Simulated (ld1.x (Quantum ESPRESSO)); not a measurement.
Pseudopotential generation for Ir: PAW, PBE, scalar-relativistic.

```
Element                 : Ir (Z = 77)
Generator               : ld1.x (Quantum ESPRESSO) 7.5
Type                    : PAW
Functional              : PBE
Relativity              : scalar-relativistic
Frozen core             : [Kr] 4d10 4f14 5s2
Valence charge          : 15
Reference configuration : 5p6 5d8 6s1 6p0
Partial waves           : 6s (bound): rcut 2.00, rcutus 2.75 bohr; 6s channel at 4.9 Ry: rcut 2.00, rcutus 2.75 bohr; 5p (bound): rcut 1.50, rcutus 1.90 bohr; 6p (bound, empty): rcut 1.50, rcutus 1.90 bohr; 5d (bound): rcut 1.80, rcutus 2.50 bohr; 5d channel at 0.65 Ry: rcut 1.80, rcutus 2.50 bohr
Local potential         : all-electron potential smoothed inside 1.65 bohr (lloc = -1)
Core correction         : Bessel-smoothed model core, default radius (core density twice the valence density)
Augmentation charge     : GAUSS, radius 1.25 bohr
```

What the tests gave:

```
Ghost test                                : ghost state, extra bound levels that the all-electron valence spectrum of the same l lacks: s at -273.0 eV (p, d not tested); a true bound ghost makes a file unfit for plane-wave use (spherical-Bessel basis up to 400 Ry, 20 bohr box)
Configuration tests                       : test run stopped at test 1 of 7 (negative rho)
Lowest eigenvalue of the overlap operator : -5.00 (d channel); it is negative, so in a basis up to 400 Ry S is not positive definite and the file is unfit for use
```

Note: ghost state, extra bound levels that the all-electron valence spectrum of the same l lacks: s at -273.0 eV (p, d not tested). A true bound ghost makes a file unfit for plane-wave use. Its overlap operator is not positive definite in a basis up to 400 Ry (lowest eigenvalue p -0.23, d -5.00), so the file is unfit for use: the generalised eigenproblem breaks down once the basis is large enough, and its test numbers describe a broken file.

Generation and tests took about 1.9 s on one core of a shared server CPU.
